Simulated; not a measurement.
Results of a calculation; reference values are marked as such.
Polarisability of the nobelium ion No+, [Rn] 5f14 7s1, at imaginary frequency. Level of theory: scalar-relativistic Kohn-Sham, LDA (Slater exchange, Perdew-Wang correlation), spin-polarised, spherical densities, finite nucleus; open shells are filled with parallel spins first (spin-orbit coupling, left out, can overturn this in heavy ions); Fermi nuclear charge, rms radius 5.9 fm (estimated from 0.836 A^(1/3) + 0.57 fm) (a radial shooting solver on a logarithmic mesh with Libxc functionals). Response by self-consistent Sternheimer equations with the Hartree and adiabatic LDA kernel, the relativistic mass of each level held fixed and spin-orbit coupling left out.

w (hartree)  alpha1(iw) (bohr^3)  alpha2(iw) (bohr^5)
0.00266                    41.61                549.3
0.0143                     41.41                545.1
0.0360                     40.35                522.7
0.0697                     37.32                463.5
0.118                      31.64                367.4
0.186                      24.32                263.2
0.280                      17.46                176.9
0.413                      12.29                113.8
0.605                      8.740                70.51
0.892                      6.222                42.17
1.35                       4.255                24.11
2.12                       2.643                12.70
3.59                       1.392                5.711
6.94                      0.5481                1.924
17.5                      0.1232               0.3643

Static values: alpha1 = 41.62 bohr^3 (6.167 angstrom^3; uncoupled 66.13), alpha2 = 549.5 bohr^5, alpha3 = 5664 bohr^7. C6 = 341.7, C8 = 18590, triple-dipole C9 = 9273 atomic units. One-pole (London) frequency 4 C6 / (3 alpha1^2) = 0.263 hartree, against 0.382 for minus the highest occupied eigenvalue.

The run behind this took 4.7 s on one thread (processor not recorded).
